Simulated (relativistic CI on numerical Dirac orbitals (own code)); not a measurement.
Electric-dipole lines of Ts⁴⁴⁺

Method of calculation: Dirac-Coulomb-Breit CI, orbitals from a KLI potential per configuration, model QED, unscaled Slater integrals (own radial code, finite nucleus).

Configurations in the expansion (outside the closed core [Kr] 4d10 4f14): 5s²5p⁶5d⁵, 5s²5p⁶5d⁴5f, 5s²5p⁵5d⁶, 5s²5p⁶5d⁴5g, 5s²5p⁶5d⁴6s, 5s²5p⁵5d⁵5f, 5s5p⁶5d⁶, 5s²5p⁶5d³5f6s, 5s²5p⁶5d⁴6p, 5s²5p⁵5d⁵5g, 5s5p⁶5d⁵5f, 5s²5p⁶5d³6s6p, 5s²5p⁶5d⁴7s, 5s²5p⁶5d³6s², 5s²5p⁶5d²5f6s², 5s²5p⁶5d²5g6s², 5s²5p⁵5d³5f6s², 5p⁶5d⁷, 5p⁵5d⁸, 5p⁵5d⁷5f. Double excitations out of closed p, d and f shells are left out; levels of such configurations are missing from the list, as are those of other unlisted configurations, and high levels can miss mixing partners. These lack a partner that the ground configuration has and come out too high: 5s²5p⁵5d⁵5g.

| λ vac (Å) | Lower | Upper | A (s⁻¹) | gf | Branching (%) |
| --- | --- | --- | --- | --- | --- |
| 39.172 | 5s²5p⁶5d⁵ ⁴D3/2 [5] | 5s²5p⁶5d⁴5f ⁴F°3/2 [307] | 4.77e+12 | 4.39e+00 | 50.6 |
| 39.203 | 5s²5p⁶5d⁵ ²H11/2 [4] | 5s²5p⁶5d⁴5f ²I°11/2 [304] | 1.95e+12 | 5.39e+00 | 24.2 |
| 39.249 | 5s²5p⁶5d⁵ ⁴G7/2 [3] | 5s²5p⁶5d⁴5f ²G°9/2 [297] | 1.79e+12 | 4.13e+00 | 35.3 |
| 39.272 | 5s²5p⁶5d⁵ ²D5/2 [1] | 5s²5p⁶5d⁴5f ²D°5/2 [132] | 9.84e+12 | 1.36e+01 | 99.4 |
| 39.319 | 5s²5p⁶5d⁵ ²F7/2 [8] | 5s²5p⁶5d⁴5f ²G°9/2 [322] | 6.39e+12 | 1.48e+01 | 74.5 |
| 39.320 | 5s²5p⁶5d⁵ ²D5/2 [7] | 5s²5p⁶5d⁴5f ²F°7/2 [317] | 2.99e+12 | 5.54e+00 | 52.6 |
| 39.408 | 5s²5p⁶5d⁵ ²D5/2 [1] | 5s²5p⁶5d⁴5f ²P°3/2 [131] | 8.40e+12 | 7.82e+00 | 98.9 |
| 39.412 | 5s²5p⁶5d⁵ ²D5/2 [1] | 5s²5p⁶5d⁴5f ²F°7/2 [130] | 8.63e+12 | 1.61e+01 | 98.7 |
| 39.433 | 5s²5p⁶5d⁵ ²H11/2 [4] | 5s²5p⁶5d⁴5f ²I°13/2 [294] | 9.27e+12 | 3.03e+01 | 99.4 |
| 39.442 | 5s²5p⁶5d⁵ ²G9/2 [6] | 5s²5p⁶5d⁴5f ²I°11/2 [304] | 5.57e+12 | 1.56e+01 | 69.2 |
| 39.472 | 5s²5p⁶5d⁵ ⁶S5/2 [2] | 5s²5p⁶5d⁴5f ⁴F°3/2 [269] | 5.50e+12 | 5.13e+00 | 75.7 |
| 39.492 | 5s²5p⁶5d⁵ ²D5/2 [7] | 5s²5p⁶5d⁴5f ²F°5/2 [310] | 4.39e+12 | 6.16e+00 | 59.6 |
| 39.524 | 5s²5p⁶5d⁵ ⁴G7/2 [3] | 5s²5p⁵5d⁶ ²F°7/2 [286] | 2.55e+12 | 4.79e+00 | 52.3 |
| 39.583 | 5s²5p⁶5d⁵ ²G9/2 [6] | 5s²5p⁶5d⁴5f ²G°9/2 [297] | 2.50e+12 | 5.87e+00 | 49.3 |
| 39.597 | 5s²5p⁶5d⁵ ⁴G7/2 [3] | 5s²5p⁶5d⁴5f ⁴D°5/2 [283] | 4.02e+12 | 5.66e+00 | 52.3 |
| 39.677 | 5s²5p⁶5d⁵ ⁶S5/2 [2] | 5s²5p⁶5d⁴5f ⁴P°5/2 [260] | 5.84e+12 | 8.28e+00 | 74.1 |
| 39.709 | 5s²5p⁶5d⁵ ²H11/2 [4] | 5s²5p⁶5d⁴5f ²H°11/2 [281] | 2.36e+12 | 6.70e+00 | 67.1 |
| 40.090 | 5s²5p⁶5d⁵ ⁴G7/2 [3] | 5s²5p⁶5d⁴5f ⁴F°9/2 [265] | 3.50e+12 | 8.44e+00 | 56.0 |
| 40.103 | 5s²5p⁶5d⁵ ²H11/2 [4] | 5s²5p⁶5d⁴5f ⁴G°11/2 [268] | 4.21e+12 | 1.22e+01 | 70.5 |
| 41.702 | 5s²5p⁶5d⁵ ²I13/2 [15] | 5s²5p⁶5d⁴5f ²I°13/2 [391] | 2.58e+12 | 9.42e+00 | 71.3 |

Terms are leading LS components. Brackets give the number of a level in order of energy, since labels repeat. The list gives strong lines, with weight on those to low levels, without lines whose two gauges differ by over a factor of 2.5, among the lowest 400 of 10458 levels, so that lines to higher ones, which can be the strongest, are missing. Levels whose partners in the same complex of configurations lie outside the list can be far off, and so can their lines. Rates are taken at the computed energies, electric ones in the length gauge.

At this charge energies of transitions that change n are usually good to better than 1 %, and those within a shell (Δn = 0) to a few per cent.

LS names give the leading component of a level, which can be under half, so a name can repeat, a term be missing and a line seem to break the LS rules.

Timing: the run behind this took 30 s on one thread of Arm Neoverse N1. The host was shared, so the time is rough.
